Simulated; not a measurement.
The numbers below are computed, except where a source is named.
Species: S4+. Configuration: [He] 2s1 2p6 3s2 4s1 (not the ground configuration).

Code: a radial shooting solver on a logarithmic mesh with Libxc functionals. Model: scalar-relativistic Kohn-Sham, LDA (Slater exchange, Perdew-Wang correlation), spin-polarised, spherical densities, point nucleus; open shells are filled with parallel spins first.

Energy parts (hartree):
total: -384.23954
kinetic: 385.52776
electron-nucleus: -882.84567
Hartree: 134.44265
exchange-correlation: -21.36428

Orbitals (lengths in bohr, moments of r in powers of bohr; <r^-3> diverges for s and p1/2):
orbital  occ.  eigenvalue (hartree)   <1/r>      <r>   <r^-3>
1s up       1             -92.01778   15.63  0.09706        -
1s down     1             -91.91980   15.62  0.09708        -
2s up       1             -11.13867   3.136   0.4684        -
2s down     0             -10.99082   3.128   0.4698        -
2p up       3              -9.20060   3.045   0.4263    86.62
2p down     3              -9.06305   3.041   0.4274    86.59
3s up       1              -2.83399   1.030    1.367        -
3s down     1              -2.80332   1.027    1.370        -
3p up       0              -2.35459  0.9546    1.438    12.45
3p down     0              -2.32583  0.9533    1.438    12.43
3d up       0              -1.68972  0.7998    1.517    1.094
3d down     0              -1.65652  0.7955    1.519    1.065
4s up       1              -1.18951  0.4737    2.940        -
4s down     0              -1.13695  0.4701    2.966        -
4f up       0              -0.70584  0.3420    3.319  0.06418
4f down     0              -0.66398  0.3379    3.387  0.06329
5s up       0              -0.61312  0.2756    5.122        -
5s down     0              -0.59596  0.2687    5.242        -

The highest occupied level is 4s up at -32.368 eV. The configuration is held as typed, so some empty levels lie below it. The density falls to 0.001 e/bohr^3 at r = 4.01 bohr. Spin moment in Bohr magnetons: 2.

Time and hardware: the run behind this needed 0.14 s on one thread (processor not recorded).
